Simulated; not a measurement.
Harmonic frequencies (cm⁻¹) at PBE0-D4/def2-TZVP from the program: 12, 45, 75, 97, 103, 106, 212, 288, 307, 340, 580, 657, 800, 916, 1182, 1186, 1192, 1193, 1242, 1256, 1486, 1490, 1492, 1495, 1500, 1506, 3001, 3006, 3063, 3066, 3076, 3077, 3966.

Each molecule was computed in one conformer, which needn't be the lowest.

Task: Which molecule is it?
A. `[CH3][AlH][GeH3]`
B. `C=[CH][Al]([CH3])[CH3]`
C. `C[O][Al]([OH])[O]C`
D. `[F][Al]([O][SiH3])[O][SiH3]`

Result: C.

Wall times of runs on species here: PBE0-D4/def2-TZVP vibrational analysis (4 runs), 2 to 5 min each. They ran on 2 to 4 threads of Arm Neoverse V2 or Intel Xeon Platinum 8259CL (where recorded). Some shared hosts; development build.
